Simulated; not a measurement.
Reactions of `N=C(S)N[SiH2]F`.

Computed with an electronic-structure code on PBE0-D4/def2-TZVP structures; ΔE is electronic, products minus reactants. CBS: MP2 limit from def2 TZ/QZ plus the TZ coupled-cluster correction, frozen cores. This one scheme is used for every species. One conformer a species, not always the lowest.

Question: Order these by ΔE at CCSD(T)/CBS, lowest first. (An estimate is asked.)
A. `N=C(S)N[SiH2]F` + `C=N` → `C=N[SiH2]F` + `N=C(N)S`
B. `N=C(S)N[SiH2]F` + `C=S` → `F[SiH2]C=S` + `N=C(N)S`
C. `N=C(S)N[SiH2]F` + H–F → `N=C(F)S` + `N[SiH2]F`
D. `N=C(S)N[SiH2]F` + `O[SiH](O)F` → `O[SiH](F)O[SiH2]F` + `N=C(N)S`
E. `N=C(S)N[SiH2]F` + `C#CO` → `N=C(S)N[SiH2]O` + `C#CF`
F. `N=C(S)N[SiH2]F` + `OCF` → `FCO[SiH2]F` + `N=C(N)S`
G. `N=C(S)N[SiH2]F` + `C#C` → `C#CC(=N)S` + `N[SiH2]F`
H. `N=C(S)N[SiH2]F` → `N[C@H]1N[Si@H](F)S1`

Answer: H (-17.0 kcal/mol), D (-13.7 kcal/mol), F (-7.8 kcal/mol), G (+0.8 kcal/mol), A (+4.6 kcal/mol), C (+10.3 kcal/mol), B (+16.3 kcal/mol), E (+23.1 kcal/mol).

Largest T1 diagnostic: 0.016, for `C=S`.

Wall-clock times of runs on species here: PBE0-D4/def2-TZVP vibrational analysis (16 runs), 1.2 s to 2.1 min each. They ran on 2 to 4 threads of various AMD EPYC, Arm Neoverse and Intel Xeon processors (where recorded). Some shared hosts; development build.
